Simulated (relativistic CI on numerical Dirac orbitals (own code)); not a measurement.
Electric-dipole lines of Ts¹³⁺

Method of calculation: Dirac-Coulomb-Breit CI, KLI orbitals optimised for each configuration, a model potential for QED, unscaled Slater integrals (own radial code, finite nucleus).

Configurations in the expansion (outside the closed core [Xe] 4f14 5d10 5f14): 6s²6p⁶6d⁴, 6s²6p⁶6d³7s, 6s²6p⁶6d³6f, 6s²6p⁵6d⁵, 6s²6p⁶6d³7p, 6s²6p⁶6d²7s7p, 6s²6p⁶6d²6f7s, 6s²6p⁶6d³6g, 6s²6p⁶6d²5g7p, 6s²6p⁶6d³8s, 6s²6p⁶6d²7s², 6s²6p⁶6d6f7s², 6s²6p⁶6d7s²7p, 6s²6p⁶6d6g7s², 6s²6p⁶6d7s²8s, 6p⁶6d⁶, 6p⁵6d⁷. Double excitations out of closed p, d and f shells are left out; levels of such configurations are missing from the list, as are those of other unlisted configurations, and high levels can miss mixing partners.

| λ vac (nm) | Lower | Upper | A (s⁻¹) | log gf | S velocity/length |
| --- | --- | --- | --- | --- | --- |
| 18.345 | 6s²6p⁶6d⁴ ⁵D1 [2] | 6s²6p⁶6d³7p ³D°2 [118] | 1.78e+10 | -0.35 | 0.76 |
| 18.651 | 6s²6p⁶6d⁴ ³F4 [3] | 6s²6p⁶6d³6f ³H°5 [125] | 2.17e+10 | 0.09 | 0.73 |
| 18.659 | 6s²6p⁶6d⁴ ³F3 [5] | 6s²6p⁵6d⁵ ³F°4 [128] | 1.33e+10 | -0.20 | 0.75 |
| 18.728 | 6s²6p⁶6d⁴ ³H4 [8] | 6s²6p⁶6d³7p ³D°3 [173] | 2.76e+10 | 0.01 | 0.83 |
| 18.811 | 6s²6p⁶6d⁴ ³H5 [10] | 6s²6p⁶6d³7p ³G°4 [187] | 3.92e+10 | 0.27 | 0.86 |
| 18.881 | 6s²6p⁶6d⁴ ³H4 [8] | 6s²6p⁶6d³7p ⁵F°3 [162] | 2.24e+10 | -0.08 | 0.84 |
| 18.929 | 6s²6p⁶6d⁴ ⁵D3 [9] | 6s²6p⁶6d³7p ⁵D°2 [164] | 3.16e+10 | -0.07 | 0.84 |
| 18.933 | 6s²6p⁶6d⁴ ¹I6 [12] | 6s²6p⁶6d³7p ³G°5 [194] | 5.10e+10 | 0.48 | 0.86 |
| 18.947 | 6s²6p⁶6d⁴ ¹I6 [12] | 6s²6p⁶6d³7p ³H°6 [192] | 2.26e+10 | 0.20 | 0.82 |
| 18.970 | 6s²6p⁶6d⁴ ³F3 [5] | 6s²6p⁶6d³7p ³D°2 [123] | 2.34e+10 | -0.20 | 0.84 |
| 19.036 | 6s²6p⁶6d⁴ ⁵D2 [4] | 6s²6p⁶6d³7p ⁵D°1 [116] | 3.95e+10 | -0.19 | 0.83 |
| 19.044 | 6s²6p⁶6d⁴ ³F4 [3] | 6s²6p⁶6d³7p ³G°3 [115] | 4.47e+10 | 0.23 | 0.85 |
| 19.122 | 6s²6p⁶6d⁴ ³G4 [15] | 6s²6p⁶6d³7p ¹G°4 [195] | 2.83e+10 | 0.14 | 0.86 |
| 23.329 | 6s²6p⁶6d⁴ ³F4 [3] | 6s²6p⁶6d³7p ³D°3 [86] | 1.03e+10 | -0.23 | 0.65 |
| 23.432 | 6s²6p⁶6d⁴ ⁵D2 [4] | 6s²6p⁶6d³7p ³P°2 [85] | 1.19e+10 | -0.31 | 0.64 |
| 23.636 | 6s²6p⁶6d⁴ ³F3 [5] | 6s²6p⁶6d³7p ³D°3 [86] | 1.41e+10 | -0.08 | 0.64 |
| 23.728 | 6s²6p⁶6d⁴ ³F3 [5] | 6s²6p⁶6d³7p ³P°2 [85] | 1.64e+10 | -0.16 | 0.63 |
| 23.765 | 6s²6p⁶6d⁴ ³H5 [10] | 6s²6p⁶6d³7p ³G°4 [101] | 1.04e+10 | -0.10 | 0.63 |
| 23.989 | 6s²6p⁶6d⁴ ³H5 [10] | 6s²6p⁶6d³7p ³G°5 [99] | 1.27e+10 | 0.08 | 0.63 |
| 24.090 | 6s²6p⁶6d⁴ ⁵D1 [2] | 6s²6p⁶6d³7p ³D°2 [77] | 1.48e+10 | -0.19 | 0.62 |
| 24.282 | 6s²6p⁶6d⁴ ¹I6 [12] | 6s²6p⁶6d³7p ³G°5 [99] | 1.81e+10 | 0.25 | 0.63 |
| 24.288 | 6s²6p⁶6d⁴ ³H4 [8] | 6s²6p⁶6d³7p ⁵D°4 [94] | 2.23e+10 | 0.25 | 0.63 |
| 24.508 | 6s²6p⁶6d⁴ ³F4 [3] | 6s²6p⁶6d³7p ³F°4 [83] | 3.06e+10 | 0.39 | 0.63 |
| 24.550 | 6s²6p⁶6d⁴ ³P0 [1] | 6s²6p⁶6d³7p ³D°1 [64] | 2.75e+10 | -0.13 | 0.63 |
| 24.593 | 6s²6p⁶6d⁴ ⁵D2 [4] | 6s²6p⁶6d³7p ⁵P°1 [81] | 2.53e+10 | -0.16 | 0.63 |
| 24.667 | 6s²6p⁶6d⁴ ¹I6 [12] | 6s²6p⁶6d³7p ³I°6 [96] | 1.67e+10 | 0.30 | 0.65 |
| 24.685 | 6s²6p⁶6d⁴ ⁵D2 [7] | 6s²6p⁶6d³7p ⁵F°3 [88] | 1.59e+10 | 0.01 | 0.64 |
| 24.739 | 6s²6p⁶6d⁴ ³F4 [3] | 6s²6p⁶6d³7p ³F°3 [80] | 1.33e+10 | -0.07 | 0.63 |
| 24.755 | 6s²6p⁶6d⁴ ⁵D2 [4] | 6s²6p⁶6d³7p ³F°3 [80] | 1.53e+10 | -0.01 | 0.63 |
| 24.848 | 6s²6p⁶6d⁴ ³F3 [5] | 6s²6p⁶6d³7p ³F°4 [83] | 6.96e+09 | -0.24 | 0.62 |
| 24.933 | 6s²6p⁶6d⁴ ⁵D1 [2] | 6s²6p⁶6d³7p ³D°2 [71] | 9.12e+09 | -0.37 | 0.65 |
| 24.953 | 6s²6p⁶6d⁴ ³H6 [24] | 6s²6p⁶6d³7p ³G°5 [119] | 2.16e+10 | 0.35 | 0.65 |
| 25.308 | 6s²6p⁶6d⁴ ³F4 [3] | 6s²6p⁶6d³7p ³I°5 [76] | 6.11e+09 | -0.19 | 0.65 |
| 25.395 | 6s²6p⁶6d⁴ ¹I6 [12] | 6s²6p⁶6d³7p ³I°5 [90] | 9.30e+09 | 0.00 | 0.67 |
| 25.491 | 6s²6p⁶6d⁴ ³H5 [10] | 6s²6p⁶6d³7p ⁵G°4 [87] | 8.60e+09 | -0.12 | 0.67 |
| 25.529 | 6s²6p⁶6d⁴ ³F3 [5] | 6s²6p⁶6d³7p ³D°2 [77] | 1.19e+10 | -0.23 | 0.64 |
| 25.760 | 6s²6p⁶6d⁴ ³F3 [5] | 6s²6p⁶6d³7p ³H°4 [75] | 6.30e+09 | -0.25 | 0.66 |
| 29.197 | 6s²6p⁶6d³7s ⁵F4 [40] | 6s²6p⁶6d³7p ³G°4 [187] | 2.00e+10 | 0.36 | 0.88 |
| 29.208 | 6s²6p⁶6d³7s ⁵F4 [40] | 6s²6p⁶6d³7p ³H°5 [186] | 2.07e+10 | 0.46 | 0.80 |
| 29.232 | 6s²6p⁶6d³7s ⁵F3 [36] | 6s²6p⁶6d³7p ⁵G°4 [159] | 3.17e+10 | 0.56 | 0.82 |
| 29.455 | 6s²6p⁶6d³7s ³G5 [41] | 6s²6p⁶6d³7p ³G°5 [194] | 1.93e+10 | 0.44 | 0.87 |
| 29.489 | 6s²6p⁶6d³7s ³G5 [41] | 6s²6p⁶6d³7p ³H°6 [192] | 3.36e+10 | 0.75 | 0.78 |
| 29.837 | 6s²6p⁶6d³7s ⁵F2 [33] | 6s²6p⁶6d³7p ³G°3 [115] | 3.28e+10 | 0.49 | 0.81 |
| 30.234 | 6s²6p⁶6d³7s ³H4 [44] | 6s²6p⁶6d³7p ¹G°4 [195] | 1.89e+10 | 0.37 | 0.87 |
| 30.273 | 6s²6p⁶6d³7s ³H4 [44] | 6s²6p⁶6d³7p ³G°5 [194] | 1.48e+10 | 0.35 | 0.78 |

Terms are leading LS components. Brackets give the number of a level in order of energy, since labels repeat. The list gives strong lines, with weight on those to low levels, among the lowest 200 of 1847 levels, so that lines to higher ones, which can be the strongest, are missing. Levels whose partners in the same complex of configurations lie outside the list can be far off, and so can their lines. Rates are taken at the computed energies, electric ones in the length gauge. A velocity-to-length ratio far from 1 marks an uncertain rate.

At this charge energies of transitions that change n are usually good to better than 1 %, and those within a shell (Δn = 0) to a few per cent. Terms inside the open d or f shell come out 10 to 20 % too wide with unscaled integrals. Levels and lines within the n = 5 or 6 shells can be off by up to 10 % or somewhat more, and those that change n by about 2 %, since core polarisation is missing.

LS names give the leading component of a level, which can be under half, so a name can repeat, a term be missing and a line seem to break the LS rules.

Timing: the calculation behind this took 2.2 s (wall time) on one thread of Intel Xeon 6975P-C (Granite Rapids). The host was shared, so the time is rough.
